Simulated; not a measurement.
Consider the substitution at a C–N bond: `N=C=CN` + `[OH][AlH2]` → `N=C=C[O][AlH2]` + NH₃.

Computed with an electronic-structure code on PBE0-D4/def2-TZVP structures; ΔE is electronic, products minus reactants. CBS: MP2 limit from def2 TZ/QZ plus the TZ coupled-cluster correction, frozen cores. This one scheme is used for every species. DFT in def2-TZVPP. B3LYP here is the variant with VWN-RPA as its local correlation; programs differ in this. HSE06 is defined as in plane-wave codes. One conformer a species, not always the lowest.

```tsv
level	ΔE (kcal/mol)	difference from CCSD(T)/CBS
LDA (SPW92)	5.7	0.4
PBE-D4	5.1	-0.2
revPBE-D4	5.1	-0.2
BLYP-D4	4.1	-1.2
r2SCAN-D4	5.1	-0.2
B97M-V	4.5	-0.8
B3LYP-D4	4.5	-0.8
r2SCANh-D4	5.2	-0.1
r2SCAN0-D4	5.5	0.2
HSE06-D4	5.4	0.1
BHLYP-D4	4.6	-0.7
CAM-B3LYP-D4	4.8	-0.5
ωB97X-V	5.2	-0.1
ωB97M-V	5.3	0.0
PBE-QIDH	6.0	0.7
PBE	5.6	0.3
BLYP	5.0	-0.3
PBE0	5.9	0.6
B3LYP	5.3	0.0
r2SCANh	5.4	0.1
r2SCAN0	5.7	0.4
HSE06	5.9	0.6
CAM-B3LYP	5.4	0.1
LC-ωPBE	6.1	0.8
RPA@PBE/def2-TZVPP	4.7	-0.6
HF/def2-SVP	4.5	-0.8
MP2/def2-SVP	5.3	0.0
CCSD/def2-SVP	4.5	-0.8
CCSD(T)/def2-SVP	4.2	-1.1
HF/def2-TZVPP	5.2	-0.1
MP2/def2-TZVPP	6.0	0.7
SCS-MP2/def2-TZVPP	5.6	0.3
CCSD/def2-TZVPP	5.3	0.0
CCSD(T)/def2-TZVPP	5.1	-0.2
HF/def2-QZVPP	5.1	-0.2
MP2/def2-QZVPP	6.2	0.9
SCS-MP2/def2-QZVPP	5.7	0.4
HF/CBS(def2)	5.1	-0.2
MP2/CBS(def2)	6.3	1.0
CCSD/CBS(def2)	5.5	0.2
CCSD(T)/CBS	5.3	0
```

Largest T1 diagnostic among the species: 0.015.

Leaving LDA and LC-ωPBE aside and taking each functional with its dispersion term where it has one, the values spread over 1.9 kcal/mol, from BLYP-D4 to PBE-QIDH. At CCSD(T), def2-SVP lies −1.1 kcal/mol from the extrapolated value and def2-TZVPP −0.2 kcal/mol. The D4 term adds −0.8 kcal/mol with B3LYP and −0.5 kcal/mol with PBE0; it sums over pairs of atoms, weighted by their polarisabilities, and B3LYP, whose exchange is more repulsive, gets the larger term.

CCSD(T)/CBS has its own doubt, a few kJ/mol and more with outer-core shells, so smaller differences from it don't rank the levels.

Wall-clock times of runs on species here (4 to 9 atoms): BLYP-D4/def2-TZVPP single point (4 runs), 0.46 to 2.4 s each; LC-wPBE/def2-TZVPP single point (4 runs), 0.75 to 2.9 s each; B3LYP-D4/def2-TZVPP single point (4 runs), 0.83 to 4.8 s each; r2SCAN-D4/def2-TZVPP single point (4 runs), 1.3 to 5.5 s each; PBE0-D4/def2-TZVP relaxation (4 runs), 2.4 to 87 s each; PBE0-D4/def2-TZVP vibrational analysis (4 runs), 7.5 s to 2.4 min each. They ran on 2 threads of various AMD EPYC and Arm Neoverse processors (where recorded). Some hosts were shared, and the program was a development build.
